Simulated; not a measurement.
Consider the hydrogenolysis of the Al–C bond: `[CH3][AlH][CH](F)S` + H₂ → `[CH3][AlH2]` + `FCS`.

Gas-phase electronic energies from the program, PBE0-D4/def2-TZVP geometries. CBS: MP2 limit from def2 TZ/QZ plus the TZ coupled-cluster correction, frozen cores. This one scheme is used for every species. Functionals use def2-TZVPP. B3LYP here is the variant with VWN-RPA as its local correlation; programs differ in this. HSE06 is defined as in plane-wave codes. One conformer a species, not always the lowest. Close contacts that the SMILES don't draw, and that count in the energies: S···Al 2.59 Å in `[CH3][AlH][CH](F)S`.

```
             level  ΔE (kcal/mol)  difference from CCSD(T)/CBS
            B97M-V           -6.1                         -2.7
           PBE0-D4           -2.8                          0.6
          B3LYP-D4           -4.0                         -0.6
          HSE06-D4           -2.8                          0.6
      CAM-B3LYP-D4           -5.8                         -2.4
            B2PLYP           -5.7                         -2.3
           r2SCAN0           -3.5                         -0.1
RPA@PBE/def2-TZVPP           -4.8                         -1.4
     HF/def2-TZVPP          -15.0                        -11.6
    MP2/def2-QZVPP           -2.4                          1.0
       CCSD(T)/CBS           -3.4                            0
```

Largest T1 diagnostic among the species: 0.012.

From PBE to PBE0 (25 % exact exchange), in def2-TZVPP and without D4, ΔE moves by −2.1 kcal/mol. Leaving LDA and LC-ωPBE aside and taking each functional with its dispersion term where it has one, the values, not all of them listed here, spread over 6.4 kcal/mol, from BHLYP-D4 to revPBE-D4. LDA lies +2.6 kcal/mol from PBE without D4.

CCSD(T)/CBS has its own doubt, a few kJ/mol and more with outer-core shells, so smaller differences from it don't rank the levels.

Wall-clock times of runs on species here (2 to 11 atoms): revPBE-D4/def2-TZVPP single point (4 runs), 0.1 to 2.3 s each on 2 to 4 threads; PBE-D4/def2-TZVPP single point (4 runs), 0.1 to 2.8 s each on 2 to 4 threads; HSE06-D4/def2-TZVPP single point, 1.6 s on 2 threads; B97M-V/def2-TZVPP single point (4 runs), 0.15 to 10 s each on 2 to 4 threads; CCSD(T)/def2-TZVPP single point (4 runs), 0.1 s to 2.8 min each on 2 to 4 threads; CCSD(T)/def2-QZVPP single point (2 runs), 0.15 s to 6.2 min each on 2 threads. The processor was Arm Neoverse V1 (where recorded). Some hosts were shared, and the program was a development build.
